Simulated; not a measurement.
Fl, configuration [Rn] 5f14 6d10 7s2 7p2 (a chosen configuration; the ground configuration is not known).

Calculated with a radial shooting solver on a logarithmic mesh with Libxc functionals: non-relativistic Kohn-Sham, PBE, spin-polarised, spherical densities, point nucleus; open shells are filled with parallel spins first (spin-orbit coupling, left out, can overturn this in heavy ions); relativity is left out, which matters for an element this heavy.

Energy parts (eV):
total: -1161843.39
kinetic: 1161657.68
electron-nucleus: -2752203.54
Hartree: 445502.19
exchange-correlation: -16799.72

Orbitals (lengths in bohr, moments of r in powers of bohr; <r^-3> diverges for s and p1/2; r(max) is where P^2 peaks; r(90%) holds 90 % of the orbital's charge):
\begin{tabular}{lrrrrrr}
orbital & occ. & eigenvalue (eV) & <r^-3> & r(90%) & r(max) & <1/r> \\ \hline
1s up & 1 & -156798.6 & - & 0.0235 & 0.008801 & 113.4 \\
1s down & 1 & -156798.6 & - & 0.0235 & 0.008801 & 113.4 \\
2s up & 1 & -28417.53 & - & 0.0841 & 0.04735 & 27.14 \\
2s down & 1 & -28417.52 & - & 0.0841 & 0.04735 & 27.14 \\
2p up & 3 & -27685.72 & 54910 & 0.0745 & 0.03655 & 27.20 \\
2p down & 3 & -27685.71 & 54910 & 0.0745 & 0.03655 & 27.20 \\
3s up & 1 & -7709.166 & - & 0.196 & 0.1263 & 10.89 \\
3s down & 1 & -7709.162 & - & 0.196 & 0.1263 & 10.89 \\
3p up & 3 & -7333.942 & 13000 & 0.189 & 0.1178 & 10.87 \\
3p down & 3 & -7333.936 & 13000 & 0.189 & 0.1178 & 10.87 \\
3d up & 5 & -6632.240 & 2419 & 0.168 & 0.09106 & 10.85 \\
3d down & 5 & -6632.235 & 2419 & 0.168 & 0.09106 & 10.85 \\
4s up & 1 & -2202.435 & - & 0.393 & 0.2681 & 5.144 \\
4s down & 1 & -2202.427 & - & 0.393 & 0.2681 & 5.144 \\
4p up & 3 & -2016.390 & 3716 & 0.392 & 0.2635 & 5.080 \\
4p down & 3 & -2016.381 & 3716 & 0.392 & 0.2635 & 5.080 \\
4d up & 5 & -1666.287 & 652.8 & 0.388 & 0.2493 & 4.960 \\
4d down & 5 & -1666.278 & 652.8 & 0.388 & 0.2493 & 4.960 \\
4f up & 7 & -1172.279 & 186.7 & 0.367 & 0.2037 & 4.788 \\
4f down & 7 & -1172.272 & 186.7 & 0.367 & 0.2037 & 4.788 \\
5s up & 1 & -553.0466 & - & 0.754 & 0.5222 & 2.556 \\
5s down & 1 & -553.0315 & - & 0.754 & 0.5222 & 2.556 \\
5p up & 3 & -470.6425 & 1063 & 0.776 & 0.5293 & 2.476 \\
5p down & 3 & -470.6264 & 1063 & 0.776 & 0.5293 & 2.476 \\
5d up & 5 & -320.2944 & 168.6 & 0.828 & 0.5438 & 2.307 \\
5d down & 5 & -320.2758 & 168.6 & 0.828 & 0.5438 & 2.307 \\
5f up & 7 & -126.0320 & 37.57 & 0.962 & 0.5722 & 1.992 \\
5f down & 7 & -126.0071 & 37.57 & 0.962 & 0.5721 & 1.993 \\
6s up & 1 & -96.0846 & - & 1.56 & 1.040 & 1.178 \\
6s down & 1 & -96.0391 & - & 1.56 & 1.040 & 1.178 \\
6p up & 3 & -67.8726 & 218.3 & 1.70 & 1.099 & 1.088 \\
6p down & 3 & -67.8211 & 218.4 & 1.69 & 1.099 & 1.088 \\
6d up & 5 & -22.8612 & 23.83 & 2.20 & 1.276 & 0.8644 \\
6d down & 5 & -22.7091 & 24.05 & 2.18 & 1.275 & 0.8684 \\
7s up & 1 & -8.9044 & - & 4.23 & 2.507 & 0.4276 \\
7s down & 1 & -7.9010 & - & 4.21 & 2.469 & 0.4334 \\
7p up & 2 & -3.9792 & 16.25 & 5.44 & 3.032 & 0.3389 \\
7p down & 0 & -2.8969 & 16.35 & 5.58 & 3.000 & 0.3369 \\
\end{tabular}

The highest occupied level is 7p up at -3.979 eV. Spin moment in Bohr magnetons: 2. Virial ratio -V/T = 2.00016. The electron density at the nucleus is 1.077e+06 e/bohr^3.

Run time: the calculation behind this took 0.38 s (wall time) on one thread (processor not recorded).
